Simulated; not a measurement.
Results of a calculation; reference values are marked as such.
Q: The mean radii <r> (bohr) of the occupied orbitals of an atom or ion are listed with their occupations. Code: a radial shooting solver on a logarithmic mesh with Libxc functionals. Model: non-relativistic Kohn-Sham, LB94 model potential, spin-polarised, spherical densities, point nucleus.

orbital  occ.      <r>
1s up       1  0.01590
1s down     1  0.01590
2s up       1  0.06646
2s down     1  0.06646
2p up       3  0.05600
2p down     3  0.05600
3s up       1   0.1649
3s down     1   0.1649
3p up       3   0.1563
3p down     3   0.1563
3d up       5   0.1352
3d down     5   0.1352
4s up       1   0.3501
4s down     1   0.3501
4p up       3   0.3488
4p down     3   0.3488
4d up       5   0.3432
4d down     5   0.3433
4f up       7   0.3263
4f down     7   0.3263
5s down     1   0.7025
5s up       1   0.7016
5p down     3   0.7256
5p up       3   0.7244
5d down     5   0.7806
5d up       5   0.7785
6s up       1    1.280

Name the element and its charge. Open shells, if any, are filled with parallel spins first.

A: Z = 95, americium, charge +16: Am16+ in [Xe] 4f14 5d10 6s1. The 1s radius gives Z: for a bare nucleus <r> = 1.5/Z, 0.01579 bohr for Z = 95, and screening makes it slightly larger (0.01590 here). The occupations add up to 79, and the charge is Z minus that.

The run behind this took 0.23 s on one thread (processor not recorded).
